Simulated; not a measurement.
Reactions of CH₃F₂InO (`[OH][In]([F])[CH2]F`).

Isolated molecules relaxed with PBE0-D4/def2-TZVP; ΔE leaves out vibrations. CCSD(T)/CBS is the MP2 limit (def2-TZVPP, def2-QZVPP) plus CCSD(T) − MP2 in def2-TZVPP, frozen cores. Functionals use def2-TZVPP. B3LYP here is the variant with VWN-RPA as its local correlation; programs differ in this. def2 core potentials past Kr. For Br, In outer-core shells are correlated without core-valence functions, which leaves a few kJ/mol of doubt a bond. Scalar relativity is left out up to krypton. Each species was taken in one conformer, which may not be the lowest.

| reaction | ωB97M-V (kJ/mol) | B3LYP-D4 (kJ/mol) | ωB97X-V (kJ/mol) |
| --- | --- | --- | --- |
| `[OH][In]([F])[CH2]F` + `CBN(C)C` → `C[N](C)[In]([OH])[F]` + `CBCF` | 114 | 117 | 109 |
| `[OH][In]([F])[CH2]F` + `CSB(C)O` → `[CH3][In]([OH])[F]` + `CSB(O)CF` | -11 | -9 | -11 |
| `[OH][In]([F])[CH2]F` + `FCCF` → `[OH][InH][F]` + `FCC(F)CF` | -20 | -11 | -21 |
| `[OH][In]([F])[CH2]F` + `FC[SiH2]Br` → `[OH][In]([F])[Br]` + `FC[SiH2]CF` | -41 | -41 | -44 |
| `[OH][In]([F])[CH2]F` + `BCS` → `BCSCF` + `[OH][InH][F]` | -14 | -9 | -15 |
| `[OH][In]([F])[CH2]F` + `OB(O)S` → `[OH][In]([F])[SH]` + `OB(O)CF` | -52 | -50 | -52 |
| `[OH][In]([F])[CH2]F` + `O[SiH](F)[SiH3]` → `F[CH2][InH][F]` + `O[SiH2][SiH](O)F` | -61 | -57 | -57 |
| `[OH][In]([F])[CH2]F` + `O=C[SiH](O)O` → `[OH][In]([OH])[F]` + `O=C[SiH](O)CF` | 80 | 80 | 75 |

Task: Give the CCSD(T)/CBS values in the same order. (Estimate.)

Result: the program gave: 108, -13, -15, -40, -10, -53, -50, 76 kJ/mol.

Largest T1 diagnostic: 0.017, for `[OH][In]([OH])[F]`.

Wall times of runs on species here (5 to 15 atoms): PBE0-D4/def2-TZVPP single point (24 runs), 1.3 to 6 s each on 2 to 4 threads, plus one NVIDIA H100 GPU for one of the runs; PBE0-D4/def2-TZVP vibrational analysis (16 runs), 32 s to 5 min each on 2 to 4 threads, plus one NVIDIA H100 GPU for one of the runs. They ran on various AMD EPYC, Arm Neoverse and Intel Xeon processors (where recorded). Some hosts and some GPUs were shared, and the program was a development build.
